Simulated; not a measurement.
Polarisabilities and homonuclear dispersion coefficients (atomic units). Level of theory: scalar-relativistic Kohn-Sham, exchange-only LDA, spin-unpolarised, spherical densities, finite nucleus; Fermi nuclear charge, rms radius of each element as measured or else 0.836 A^(1/3) + 0.57 fm (a radial shooting solver on a logarithmic mesh with Libxc functionals). Response by self-consistent Sternheimer equations with the Hartree and adiabatic exchange-only LDA kernel, the relativistic mass of each level held fixed and spin-orbit coupling left out. For heavy and open-shell atoms this level of theory can miss by tens of per cent. "Uncoupled" leaves out the induced potential. Quadrupole and octupole values are given only where no p, d or f shell is open.

species      configuration  alpha1 (bohr^3)  alpha1, uncoupled  alpha2 (bohr^5)  alpha3 (bohr^7)     C6    C8  recommended alpha1
Cf2+             [Rn] 5f10            11.95              31.07                -                -  84.03     -                   -
Bi                [Hg] 6p3            66.92              102.5                -                -  826.8     -            48 +/- 4
Si            [Ne] 3s2 3p2            52.87              77.52                -                -  452.4     -        37.3 +/- 0.7
Hf       [Xe] 4f14 5d2 6s2            112.5              253.1                -                -   1406     -           103 +/- 6
Tl+                   [Hg]            20.01              40.62            97.31             1069  162.4  4283                   -
Si+           [Ne] 3s2 3p1            19.98              33.20                -                -  106.9     -                   -
Cf           [Rn] 5f10 7s2            130.5              251.0                -                -   1924     -          122 +/- 20

Recommended values: Schwerdtfeger and Nagle, table of static dipole polarisabilities (2023 update), measured or computed.

Beside tabulated values, note that spin-unpolarised runs miss the spin-polarisation part of the exchange energy of open shells.

Timing: 7 timed runs behind this took 0.18 to 0.93 s of wall time each (median 0.73 s), on one thread (processor not recorded).
